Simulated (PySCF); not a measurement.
silane (H$_{4}$Si), singlet, geometry from GFN2-xTB.

The PySCF input:
```python
from pyscf import gto, scf, mp

mol = gto.M(
    atom='''
Si   -0.00000000    0.00000000   -0.00000000
H     0.85687118    0.83207387    0.84090169
H    -0.85685565   -0.82713035    0.84578045
H    -0.82961346    0.85438800   -0.84584481
H     0.82959793   -0.85933152   -0.84083733
''',
    basis='def2-tzvp',
    verbose=5,
)

mf = scf.RHF(mol)
mf = mf.density_fit(auxbasis='def2-universal-jkfit')
mf.kernel()

pt = mp.MP2(mf)
pt.kernel()
print('E(MP2) = %.10f' % pt.e_tot)
```

### Question
What does this run give for the nuclear repulsion energy, SCF-reference HOMO-LUMO gap, SCF-reference dipole moment, SCF-reference HOMO energy, total energy?

### Answer

```yaml
nuclear_repulsion_energy: 21.6183 Eh
SCF-reference HOMO-LUMO gap: 17.26 eV
SCF-reference dipole moment: 0.00 D
SCF-reference HOMO energy: -13.32 eV
total_energy: -7931.8898 eV
```
